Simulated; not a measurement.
Candidate structures and what became of them. SnHCl3. Multiplicity 1 throughout.

Calculation: B3LYP (VWN5)-D3(BJ)/def2-TZVP with def2 ECPs, restricted.

|  | start | first stationary point | final structure | point group | ΔE (kcal/mol) |
|---|---|---|---|---|---|
| A | tetrahedral | minimum | same bonds, tetrahedral | C3v | 0.0 |
| B | seesaw, trans Cl/H | minimum | same bonds, tetrahedral | C3v | 0.0 |
| C | square pyramidal with the centre at the apex | minimum | same bonds, tetrahedral | C3v | 0.0 |
| D | square planar, trans Cl/Cl, Cl/H | first-order saddle (C2v; square planar, trans Cl/Cl, Cl/H; against the end: Cl–Sn 2.34/2.39 against 2.32 Å; sorted bond angles differing by up to 72°) | same bonds, tetrahedral | C3v | 0.0 |
| E | trigonal monopyramidal, Cl at the apex | minimum | same bonds, tetrahedral | C3v | 0.0 |

A symmetric start tends to keep its symmetry and may stop on a saddle point; such points were followed down their imaginary modes. ΔE is the electronic energy of the final structure above the lowest one found. Bonds are judged by distance (1.2 times the sum of covalent radii, 1.32 for bridging hydrogen, 1.5 where pieces are held stiffly; atoms across a flat four-ring of two O, N, S or halogen bridges, and doubly bridged s-block atoms, are not joined). A few starts can't show that the lowest structure is among them.
